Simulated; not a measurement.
Reactions of BH6NO2Si, SMILES `NB(O)O[SiH3]`.

Computed with an electronic-structure code on PBE0-D4/def2-TZVP structures; ΔE is electronic, products minus reactants. CCSD(T)/CBS is the MP2 limit (def2-TZVPP, def2-QZVPP) plus CCSD(T) − MP2 in def2-TZVPP, frozen cores. This one scheme is used for every species, atoms too. For atomizations the MP2-based limit and the directly extrapolated one differ by several kJ/mol either way, and by 10 to 25 for some Ge, Se and Sn compounds, so smaller differences from it don't rank the levels. DFT in def2-TZVPP. Open shells (•) are unrestricted, without spin–orbit coupling. Spin–orbit coupling would lower the free atoms: a little for B, O, Si. Bonds to Se are less sure, by a few kJ/mol each and by 10 to 20 or more in all where they break to atoms, as the def2 sets lack core-valence functions. Scalar relativity is left out up to krypton. One conformer a species, not always the lowest.

| reaction | ωB97M-V (kJ/mol) | ωB97X-V (kJ/mol) | HF/CBS(def2) (kJ/mol) | B2PLYP (kJ/mol) |
| --- | --- | --- | --- | --- |
| `NB(O)O[SiH3]` + `BO` → `BO[SiH3]` + `NB(O)O` | 11 | 10 | 7 | 9 |
| `NB(O)O[SiH3]` + H₂O → `OB(O)O[SiH3]` + NH₃ | -36 | -36 | -42 | -37 |
| `NB(O)O[SiH3]` → B• + 6 H• + N• + 2 O• + Si• | 4299 | 4291 | 3134 | 4243 |
| `NB(O)O[SiH3]` + SiH₄ → `OB([SiH3])O[SiH3]` + NH₃ | 117 | 113 | 139 | 118 |
| `NB(O)O[SiH3]` + `FBN[SiH3]` → `FBN([SiH3])[SiH3]` + `NB(O)O` | 45 | 46 | 63 | 50 |
| `NB(O)O[SiH3]` + `O[SiH3]` → `OB(O[SiH3])O[SiH3]` + NH₃ | -27 | -26 | -29 | -24 |
| `NB(O)O[SiH3]` → `NB(O)O` + `[SiH2]` | 321 | 336 | 327 | 324 |
| `NB(O)O[SiH3]` + H₂Se → `NB(O)[SeH]` + `O[SiH3]` | 76 | 75 | 95 | 76 |
| `NB(O)O[SiH3]` + `O[CH2][AlH][Cl]` → `[SiH3]O[CH2][AlH][Cl]` + `NB(O)O` | -6 | -6 | 10 | -2 |
| `NB(O)O[SiH3]` + CH₃OH → `COB(N)O[SiH3]` + H₂O | -3 | -3 | 2 | -2 |

Q: Give the CCSD(T)/CBS values in the same order. (Estimate.)

A: the program gave: 10, -33, 4283, 112, 44, -28, 327, 72, -6, -7 kJ/mol.

Largest T1 diagnostic: 0.014, for `[SiH2]`.

Wall times of runs on species here (3 to 14 atoms): PBE0-D4/def2-TZVPP single point (20 runs), 0.2 to 4.2 s each on 2 to 4 threads, plus one NVIDIA H100 GPU for 2 of the runs; PBE0-D4/def2-TZVP vibrational analysis (16 runs), 0.8 s to 2.7 min each on 2 to 4 threads. They ran on various AMD EPYC, Arm Neoverse and Intel Xeon processors (where recorded). Some hosts and some GPUs were shared with other jobs. The program was a development build.
